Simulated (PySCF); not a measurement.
H2Si2 as a twisted HSi–SiH with a Si–Si bond and one terminal H on each Si (not the doubly bridged isomer, which is the most stable form), closed-shell singlet, geometry from GFN2-xTB.

The PySCF input:
```python
from pyscf import gto, scf, dft, tdscf

mol = gto.Mole()
mol.atom = '''
    Si    0.59271063    0.95845026   -0.03926627
    Si   -0.59085046   -0.95760218   -0.07326970
    H     1.72758118    0.44422945    0.81991572
    H    -1.75362359   -0.45610268    0.75558785
'''
mol.basis = 'def2-svp'
mol.verbose = 4
mol.build()

mf = dft.RKS(mol)
mf.xc = 'pbe0'
mf.kernel()
td = mf.TDDFT()
td.nstates = 5
td.kernel()
td.analyze()
```

Q: Give the total energy at the level PBE0/def2-SVP, TDDFT in PySCF.

A: -579.625862 Ha

Q: Predict the dipole moment from PBE0/def2-SVP, TDDFT.

A: 1.00 D

Q: Estimate the excitation energies found that PBE0/def2-SVP, TDDFT returns for this input.

A: 1.20, 2.36, 3.71, 3.97, 4.18 eV

Q: What is the computed nuclear repulsion energy (PBE0/def2-SVP, TDDFT)?

A: 61.1797 Eh

Q: Estimate the number of basis functions that PBE0/def2-SVP, TDDFT returns for this input.

A: 46

Q: Give the HOMO energy at the level PBE0/def2-SVP, TDDFT.

A: -5.95 eV
